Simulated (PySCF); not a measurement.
Values are calculated unless marked as measured or tabulated.
# SiGe2H7NCl

The system: SiGe2H7NCl, a small molecule (built as: Ge site whose three back bonds go to NHSiH3, GeH3, Cl); neutral, doublet. The structure, one conformer, was relaxed in the gas phase by PBE0-D3(BJ)/def2-SVP. No frequency run checks that it is a minimum.

SMILES: [SiH3][NH][Ge]([Cl])[GeH3]

Coordinates in Å:
```
Ge1     0.046   -1.134    1.055
N2     -1.288    0.030    0.541
Si3    -1.139    1.729    0.180
Ge4     1.903   -0.986   -0.579
Cl5    -0.904   -3.088    0.718
H6     -2.224   -0.368    0.607
H7      0.326    2.007    0.079
H8     -1.802    2.064   -1.118
H9     -1.726    2.612    1.235
H10     2.776   -2.239   -0.399
H11     2.740    0.274   -0.297
H12     1.329   -0.929   -2.007
```

EPR values by unrestricted B3LYP, IGLO-III on Cl N Si, def2-TZVP-core on Ge, pcH-1 on H (-core: s and p functions uncontracted, three tight s functions added).

**Question.** Predict g and the largest hyperfine couplings. Where does the spin sit?

**Answer.** g = 2.0008, 2.0040, 2.0141. The spin sits on Ge1 (56 %, bonded to 1 Cl + 1 Ge + 1 N) by Mulliken populations.
| atom | isotope | isotropic (MHz) | dipolar, principal values (MHz) |
| --- | --- | --- | --- |
| Ge1 | 73Ge | -258.6 | -43.7, 21.0, 22.7 |
| Ge4 | 73Ge | -82.6 | -20.3, 9.7, 10.6 |
| H12 | 1H | 62.0 | -3.0, 0.6, 2.4 |
| Cl5 | 35Cl | 15.9 | -18.7, -16.4, 35.1 |
| N2 | 14N | 13.6 | -7.9, -7.8, 15.7 |
| H6 | 1H | -11.0 | -9.4, -2.6, 12.0 |

**Question.** How do the isotropic couplings move with BHandHLYP?

**Answer.** Ge1 -258.6 to -273.5 MHz, Ge4 -82.6 to -81.0 MHz, H12 62.0 to 62.3 MHz, Cl5 15.9 to 18.0 MHz.

Hyperfine couplings lack scalar relativity, which matters from Cu on.

The 2 runs behind this took 14 min in all, one thread each of Arm Neoverse V2 on a shared host, launched as `OMP_NUM_THREADS=1 python cluster_run.py task.json out`.
